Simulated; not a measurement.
The gradient vanishes at this geometry of C2H7AlO (point group Cs).

```xyz
11

C     -1.3093     0.9488    -0.1799
C     -0.7024    -0.2044     0.5942
O      0.5894    -0.4848     0.1408
Al     2.1303    -0.8599    -0.3690
H     -1.3663     0.7058    -1.2414
H     -2.3176     1.1608     0.1815
H     -0.7030     1.8474    -0.0607
H     -1.3259    -1.0975     0.4829
H     -0.6652     0.0408     1.6605
H      3.3539    -0.1408     0.3133
H      2.3158    -1.9161    -1.5222
```
Charge 0, spin multiplicity 1.

Question: A frequency calculation with frozen-core MP2/def2-TZVP, restricted follows. What does it show?

Answer: First-order saddle, 127i cm⁻¹. Harmonic wavenumbers (cm⁻¹): 127i, 28, 67, 280, 405, 558, 640, 651, 818, 828, 969, 1122, 1194, 1293, 1330, 1407, 1430, 1503, 1517, 1547, 1990, 1994, 3047, 3070, 3092, 3163, 3171. The lowest imaginary mode moves mainly H8, H9, H11, H10, O3. Stepping along it and relaxing lowers the energy by 2.23 kcal/mol: the bonds are kept (the nearly linear C–O–Al unit bends), and the point group is then C1 (minimum).
